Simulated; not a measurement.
Reactions of `CN([SiH2]F)[SiH](O)O`.

Gas-phase electronic energies from the program, PBE0-D4/def2-TZVP geometries. CCSD(T)/CBS is the MP2 limit (def2-TZVPP, def2-QZVPP) plus CCSD(T) − MP2 in def2-TZVPP, frozen cores. This one scheme is used for every species. Functionals use def2-TZVPP. Open shells (•) are unrestricted, without spin–orbit coupling. Elements past krypton have def2 core potentials. For Cd, Ge outer-core shells are correlated without core-valence functions, which leaves a few kJ/mol of doubt a bond. Scalar relativity is left out up to krypton. Each species was taken in one conformer, which may not be the lowest.

| reaction | CCSD(T)/CBS(def2) (kJ/mol) |
| --- | --- |
| `CN([SiH2]F)[SiH](O)O` + H₂ → `CN([SiH3])[SiH](O)O` + H–F | ? |
| `CN([SiH2]F)[SiH](O)O` → `C[N][SiH2]F`• + `O[SiH]O`• | ? |
| `CN([SiH2]F)[SiH](O)O` + CH₃SH → `CS[SiH](O)O` + `CN[SiH2]F` | ? |
| `CN([SiH2]F)[SiH](O)O` + `N[Si](F)(F)F` → `O[SiH](O)N[Si](F)(F)F` + `CN[SiH2]F` | -10 |
| `CN([SiH2]F)[SiH](O)O` + `[BH2][GeH2][OH]` → `[BH2][GeH2][O][SiH2]F` + `CN[SiH](O)O` | -54 |
| `CN([SiH2]F)[SiH](O)O` → `CN[SiH2]F` + `O[Si]O` | 206 |
| `CN([SiH2]F)[SiH](O)O` + `C[SiH2]F` → `O[SiH](O)C[SiH2]F` + `CN[SiH2]F` | 53 |
| `CN([SiH2]F)[SiH](O)O` + `[OH][Cd][Cl]` → `C[O][Cd][Cl]` + `O[SiH](O)N[SiH2]F` | 22 |
| `CN([SiH2]F)[SiH](O)O` + `O[SiH2]S` → `O[SiH2]S[SiH2]F` + `CN[SiH](O)O` | 5 |
| `CN([SiH2]F)[SiH](O)O` + `OB[SiH3]` → `OB[SiH2][SiH2]F` + `CN[SiH](O)O` | 72 |

Question: Fill in the missing values. (Estimate.)

Answer: the program gave: `CN([SiH2]F)[SiH](O)O` + H₂ → `CN([SiH3])[SiH](O)O` + H–F: +133.5 kJ/mol; `CN([SiH2]F)[SiH](O)O` → `C[N][SiH2]F`• + `O[SiH]O`•: +504.7 kJ/mol; `CN([SiH2]F)[SiH](O)O` + CH₃SH → `CS[SiH](O)O` + `CN[SiH2]F`: +6.5 kJ/mol.

Largest T1 diagnostic: 0.016, for `C[O][Cd][Cl]`.

Wall times of runs on species here (2 to 15 atoms): PBE0-D4/def2-TZVPP single point (24 runs), 0.05 to 16 s each on 2 to 4 threads, plus one NVIDIA H100 GPU for 5 of the runs; PBE0-D4/def2-TZVP vibrational analysis (16 runs), 0.15 s to 4.2 min each on 2 to 4 threads, plus one NVIDIA H100 GPU for one of the runs. They ran on various AMD EPYC, Arm Neoverse and Intel Xeon processors (where recorded). Some hosts and some GPUs were shared, so the times are rough. The program was a development build.
